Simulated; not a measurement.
A geometry optimisation was started from the structure below. [CH4]+, start shape: square pyramidal with the centre at the apex.

```xyz
5

C      0.0000     0.0000     0.3481
H      0.9331     0.0000    -0.0870
H      0.0000     0.9331    -0.0870
H     -0.9331     0.0000    -0.0870
H      0.0000    -0.9331    -0.0870
```
Charge +1, spin multiplicity 2.

Level of theory: CAM-B3LYP/def2-TZVP, unrestricted as run.

After 7 energy evaluations the energy has fallen by 18.4 kcal/mol and the intended bonds are there, in a shape that is four-coordinate with largest angles of 153° and 153°. The end point (C4v): saddle of order 3, 1262i, 544i, 544i cm⁻¹. The lowest imaginary mode moves mainly H2, H3, H4, H5. The symmetry of the start probably held the run here.
Pushed off the saddle, the structure relaxes by a further 20.3 kcal/mol and now the bonds are those of the previous point, in a shape that is four-coordinate with largest angles of 141° and 141° (now against before: sorted bond angles differing by up to 12°). The end point (D2d): minimum.

Final geometry:
```xyz
5

C      0.0000     0.0000     0.0000
H      1.0554     0.0000    -0.3729
H      0.0000     1.0554     0.3729
H     -1.0554     0.0000    -0.3729
H      0.0000    -1.0554     0.3729
```

At the end point <S²> = 0.75. Bonds are judged by distance (1.2 times the sum of covalent radii, 1.32 for bridging hydrogen, 1.5 where pieces are held stiffly; atoms across a flat four-ring of two O, N, S or halogen bridges, and doubly bridged s-block atoms, are not joined).
